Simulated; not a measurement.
Consider the ligand exchange at the Sn–N bond: `C[N](C)[SnH2][OH]` + NH₃ → `[NH2][SnH2][OH]` + `CNC`.

Computed with an electronic-structure code on PBE0-D4/def2-TZVP structures; ΔE is electronic, products minus reactants. CCSD(T)/CBS is the MP2 limit (def2-TZVPP, def2-QZVPP) plus CCSD(T) − MP2 in def2-TZVPP, frozen cores. This one scheme is used for every species. Functionals use def2-TZVPP. B3LYP here is the variant with VWN-RPA as its local correlation; programs differ in this. Elements past krypton have def2 core potentials. For Sn outer-core shells are correlated without core-valence functions, which leaves a few kJ/mol of doubt a bond. Each species was taken in one conformer, which may not be the lowest.

`C[N](C)[SnH2][OH]`:

Z-matrix (Å, degrees):
```
C
N 1 1.441
H 1 1.094 2 110.9
H 1 1.103 2 113.5 3 -121.4
H 1 1.099 2 110.3 3 118.6
C 2 1.442 1 113.1 3 -179.3
Sn 2 2.015 1 120.4 3 32.1
H 6 1.099 2 110.2 1 59.7
H 6 1.103 2 113.3 1 -60.3
H 6 1.093 2 110.7 1 178.1
O 7 1.966 2 104.1 1 -150.4
H 7 1.708 2 106.0 1 -32.0
H 7 1.707 2 116.2 1 98.5
H 11 0.960 7 111.8 2 47.3
```

NH₃:

Z-matrix (Å, degrees):
```
N
H 1 1.013
H 1 1.013 2 107.1
H 1 1.013 2 107.1 3 -114.5
```

`[NH2][SnH2][OH]`:

Z-matrix (Å, degrees):
```
Sn
O 1 1.966
N 1 2.010 2 104.3
H 1 1.715 2 105.9 3 -121.4
H 1 1.703 2 108.7 3 114.2
H 2 0.959 1 112.7 3 131.9
H 3 1.010 1 116.0 2 -88.4
H 3 1.010 1 114.8 2 143.2
```

`CNC`:

```xyz
10

C    -0.758   -0.246    0.908
N    -0.212    0.675   -0.060
C     0.911    0.125   -0.784
H    -1.636    0.193    1.387
H    -0.016   -0.435    1.690
H    -1.046   -1.224    0.485
H    -0.933    0.958   -0.710
H     1.742   -0.044   -0.093
H     1.251    0.835   -1.541
H     0.696   -0.836   -1.282
```

CCSD(T)/CBS gives +0.06 eV.

(1) Another level gave +0.01 eV. Which?
A. B3LYP/def2-TZVPP
B. MP2/def2-TZVPP
C. r2SCAN-D4/def2-TZVPP
D. HF/def2-TZVPP

Largest T1 diagnostic among the species: 0.013.

Answers

(1) C. r2SCAN-D4 0.01, B3LYP -0.07, HF/def2-TZVPP -0.13, MP2/def2-TZVPP 0.08 eV.

In def2-TZVPP, CCSD(T) changes the Hartree–Fock value by +0.18 eV (the triples alone add +0.03 eV) and MP2 changes it by +0.21 eV. The D4 term adds +0.10 eV with B3LYP and +0.06 eV with PBE0; it sums over pairs of atoms, weighted by their polarisabilities, and B3LYP, whose exchange is more repulsive, gets the larger term.

CCSD(T)/CBS has its own doubt, a few kJ/mol and more with outer-core shells, so smaller differences from it don't rank the levels.

Wall times of runs on species here (4 to 14 atoms): PBE0-D4/def2-TZVPP single point (4 runs), 0.46 to 2.4 s each on 2 threads, plus one NVIDIA H100 GPU for one of the runs; r2SCAN-D4/def2-TZVPP single point (4 runs), 1.4 to 4.5 s each on 2 threads, plus one NVIDIA H100 GPU for one of the runs; CCSD(T)/def2-QZVPP single point, 10 s on 2 threads; PBE0-D4/def2-TZVP relaxation (4 runs), 2.4 to 40 s each on 2 threads, plus one NVIDIA H100 GPU for one of the runs; CCSD(T)/def2-TZVPP single point (4 runs), 1.6 to 75 s each on 2 threads, plus one NVIDIA H100 GPU for one of the runs; PBE0-D4/def2-TZVP vibrational analysis (3 runs), 7.5 to 93 s each on 2 threads. They ran on AMD EPYC 7R13 or Arm Neoverse V1 (where recorded). Some hosts and some GPUs were shared, and the program was a development build.
